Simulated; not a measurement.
Task: The mean radii <r> (bohr) of the occupied orbitals of an atom or ion are listed with their occupations. All-electron calculation, scalar-relativistic Kohn-Sham, exchange-only LDA, spin-polarised, spherical densities, point nucleus. Program: a radial shooting solver on a logarithmic mesh with Libxc functionals.

| orbital | occ. | <r> |
|---|---|---|
| 1s down | 1 | 0.01158 |
| 1s up | 1 | 0.01158 |
| 2s up | 1 | 0.04858 |
| 2s down | 1 | 0.04858 |
| 2p up | 3 | 0.04691 |
| 2p down | 3 | 0.04691 |
| 3s up | 1 | 0.1255 |
| 3s down | 1 | 0.1254 |
| 3p up | 3 | 0.1322 |
| 3p down | 3 | 0.1321 |
| 3d up | 5 | 0.1208 |
| 3d down | 5 | 0.1207 |
| 4s up | 1 | 0.2610 |
| 4s down | 1 | 0.2613 |
| 4p up | 3 | 0.2821 |
| 4p down | 3 | 0.2825 |
| 4d up | 5 | 0.2850 |
| 4d down | 5 | 0.2856 |
| 4f up | 7 | 0.2647 |

Name the element and its charge. Open shells, if any, are filled with parallel spins first.

Result: Z = 102, nobelium, charge +49: No49+ in [Kr] 4d10 4f7. The 1s radius gives Z: for a bare nucleus <r> = (2 gamma + 1)/(2Z) with gamma = sqrt(1 - (Z/c)^2), 0.01145 bohr for Z = 102, and screening makes it slightly larger (0.01158 here). The occupations add up to 53, and the charge is Z minus that.

Run time: the run behind this needed 0.25 s of wall time on one thread (processor not recorded).
